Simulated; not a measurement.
Reactions of CH6OSiZn, SMILES `C[SiH2][O][ZnH]`.

Isolated molecules relaxed with PBE0-D4/def2-TZVP; ΔE leaves out vibrations. CCSD(T)/CBS is the MP2 limit (def2-TZVPP, def2-QZVPP) plus CCSD(T) − MP2 in def2-TZVPP, frozen cores. This one scheme is used for every species. Double bonds are as drawn, so ΔE can hold a change between cis and trans. For Ge, Se outer-core shells are correlated without core-valence functions, which leaves a few kJ/mol of doubt a bond. Scalar relativity is left out up to krypton. Each species was taken in one conformer, which may not be the lowest.

```tsv
reaction	HF/CBS(def2) (eV)	MP2/CBS(def2) (eV)	CCSD(T)/CBS(def2) (eV)
`C[SiH2][O][ZnH]` + `C1=NCCO1` → `[SiH3][O][ZnH]` + `CC1=NCCO1`	0.08	0.19	0.19
`C[SiH2][O][ZnH]` + `C=C(F)BCl` → `Cl[BH][ZnH]` + `C=C(F)O[SiH2]C`	1.79	1.85	1.76
`C[SiH2][O][ZnH]` + `C=C[Se][GeH3]` → `C=C[Se][SiH2]C` + `[ZnH][O][GeH3]`	0.96	0.78	0.80
`C[SiH2][O][ZnH]` + `C/C=C(/C)F` → `C/C(F)=[CH]\[ZnH]` + `CO[SiH2]C`	1.57	1.52	1.49
`C[SiH2][O][ZnH]` + `C#C` → `C#[C][ZnH]` + `C[SiH2]O`	0.34	0.31	0.31
`C[SiH2][O][ZnH]` + `NCF` → `FC[NH][ZnH]` + `C[SiH2]O`	0.75	0.58	0.60
`C[SiH2][O][ZnH]` + `F/C=C(\F)C(F)F` → `C[SiH2]/C(F)=C\F` + `FC(F)[O][ZnH]`	0.90	0.91	0.85
`C[SiH2][O][ZnH]` + `[SiH3]NP` → `P[NH][ZnH]` + `C[SiH2]O[SiH3]`	-0.12	-0.09	-0.08
`C[SiH2][O][ZnH]` + `FC(F)C(Cl)Cl` → `C[SiH2]C(Cl)Cl` + `FC(F)[O][ZnH]`	0.93	0.91	0.86
`C[SiH2][O][ZnH]` + `B[SiH](C)S` → `B[SiH](S)[SiH2]C` + `C[O][ZnH]`	2.54	2.44	2.31
```

Largest T1 diagnostic: 0.017, for `C[O][ZnH]`.

Wall-clock times of runs on species here (4 to 14 atoms): PBE0-D4/def2-TZVPP single point (29 runs), 0.4 to 8.5 s each on 2 to 4 threads, plus one NVIDIA H100 GPU for 2 of the runs; PBE0-D4/def2-TZVP vibrational analysis (21 runs), 6 s to 6.1 min each on 2 to 4 threads, plus one NVIDIA H100 GPU for one of the runs. They ran on various AMD EPYC, Arm Neoverse and Intel Xeon processors (where recorded). Some hosts and some GPUs were shared with other jobs. The program was a development build.
